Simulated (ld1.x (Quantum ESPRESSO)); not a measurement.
# Scattering properties, TM potential for Sm (Z = 62)

```
Element                 : Sm (Z = 62)
Generator               : ld1.x (Quantum ESPRESSO) 7.5
Type                    : norm-conserving Troullier–Martins (Kleinman–Bylander form)
Functional              : PBE
Relativity              : scalar-relativistic
Frozen core             : [Kr] 4d10
Valence charge          : 16
Reference configuration : 4f6 5s2 5p6 5d0 6s1.75 6p0.25
Partial waves           : 5p (bound): rc 2.70 bohr; 5d (bound, empty): rc 2.60 bohr; 4f (bound): rc 1.15 bohr; 5s (bound): rc 1.45 bohr
Local potential         : the s channel
Core correction         : none
```

Occupied shells without a wave of their own: 6p, 6s. They enter only through the test configuration that unscreens the potential.

The phase is arctan(r·u′/u) with u = r·R(r), unwrapped; energies in Ry, scanned from -5 to 5 Ry. A pole is an energy at which the radial function vanishes at the test radius. The pseudo phase is shifted by a multiple of π to meet the all-electron one at the reference energy, and phase errors are pseudo minus all-electron; the curves can meet again beyond the range given. Levels narrower than the energy grid can be missing from the lists of poles.

| channel | radius (bohr) | reference energy (Ry) | poles, all-electron | poles, pseudo | unbroken range about the reference energy with phases within 0.05 rad | phase error 1 Ry above the reference energy (rad) |
| --- | --- | --- | --- | --- | --- | --- |
| s | 2.94 | -3.21 | -3.14, 2.76 | -3.14, 2.63 | below 0.1 | -0.000 |
| p | 2.94 | -1.73 | -1.54, 4.07 | -1.54, 3.82 | below 0.6 | -0.003 |
| d | 2.94 | -0.14 | 0.73 | 0.73 | below 2.6 | -0.001 |
| f | 2.94 | -0.21 | -0.16, 3.50 | -0.16, 3.69 | below 1.3 | +0.008 |

Phases in the d channel:

```
E (Ry)  all-electron  pseudo
 -5.00         1.415   1.415
 -4.48         1.406   1.406
 -3.96         1.394   1.394
 -3.44         1.380   1.380
 -2.92         1.361   1.361
 -2.40         1.336   1.336
 -1.88         1.298   1.297
 -1.36         1.231   1.230
 -0.84         1.072   1.072
 -0.32         0.269   0.268
  0.20        -1.288  -1.289
  0.72        -1.567  -1.568
  1.24        -1.686  -1.689
  1.76        -1.791  -1.796
  2.28        -1.949  -1.966
  2.80        -2.368  -2.452
  3.32        -3.657  -3.807
  3.84        -4.312  -4.359
  4.36        -4.504  -4.528
  4.88        -4.593  -4.609
```

Timing: the run behind this took 2.4 s on one thread (processor not recorded).
